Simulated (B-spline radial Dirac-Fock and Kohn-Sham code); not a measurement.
# Internal conversion coefficients of Th at 715 keV

Z = 90 (thorium), transition energy 715 keV. Method: a Dirac-Hartree-Slater potential of the neutral atom with a Latter tail (no hole, which puts coefficients of high multipoles low close above an edge), finite nucleus with surface currents. Computed with a radial B-spline solver. Subshells that would emit electrons below 1 keV are left out.

Input of the calculation (task.json; shells as n, l, electrons):

```json
{"items": [{
  "Z": 90,
  "q": 0,
  "cfg": [[1, 0, 2], [2, 0, 2], [2, 1, 6], [3, 0, 2], [3, 1, 6], [3, 2, 10], [4, 0, 2], [4, 1, 6], [4, 2, 10], [4, 3, 14], [5, 0, 2], [5, 1, 6], [5, 2, 10], [6, 0, 2], [6, 1, 6], [6, 2, 2], [7, 0, 2]],
  "A": 232,
  "rrms": 5.7848,
  "do": "conversion",
  "gamma": [715.0],
  "edges": {"K": 109651.0, "L1": 20472.0, "L2": 19693.0, "L3": 16300.0, "M1": 5182.0, "M2": 4830.0, "M3": 4046.0, "M4": 3491.0, "M5": 3332.0, "N1": 1330.0, "N2": 1168.0, "N3": 966.4, "N4": 712.1, "N5": 675.2, "N6": 342.4, "N7": 333.1, "O1": 290.0, "O2": 229.0, "O3": 182.0, "O4": 92.5, "O5": 85.4}
}]}
```

Run with: `python xray2_run.py task.json out`

```
subshell  electron energy (keV)        E4        E5        M2        M3        M4
       K                 605.35    0.0698     0.144     0.154     0.292     0.542
      L1                 694.53    0.0192    0.0506    0.0296    0.0670     0.149
      L2                 695.31    0.0365     0.122   0.00463    0.0143    0.0408
      L3                 698.70   0.00477    0.0158  0.000671   0.00607    0.0321
      M1                 709.82   0.00499    0.0137   0.00720    0.0167    0.0384
      M2                 710.17    0.0101    0.0346   0.00126   0.00393    0.0114
      M3                 710.95   0.00138   0.00467  0.000193   0.00180   0.00973
      M4                 711.51  6.40e-05  0.000538  2.91e-06  3.08e-05  0.000207
      M5                 711.67  2.19e-05  0.000124  4.79e-07  3.45e-06  5.39e-05
      N1                 713.67   0.00139   0.00384   0.00197   0.00460    0.0106
      N2                 713.83   0.00277   0.00948  0.000341   0.00107   0.00312
      N3                 714.03  0.000375   0.00128  5.23e-05  0.000491   0.00267
      N4                 714.29  1.97e-05  0.000166  8.89e-07  9.46e-06  6.39e-05
      N5                 714.32  6.70e-06  3.83e-05  1.44e-07  1.05e-06  1.66e-05
      N6                 714.66  7.44e-09  7.40e-08  2.88e-10  2.38e-09  3.86e-08
      N7                 714.67  5.00e-09  4.00e-08  3.43e-10  8.34e-10  3.84e-09
   total                            0.153     0.405     0.201     0.410     0.845
```

Problem. For a pure M3 transition, what fraction of decays emits a photon?

Solution. 1/(1 + α) = 0.709 with the total α = 0.410; the total includes the outer subshells that are not listed.
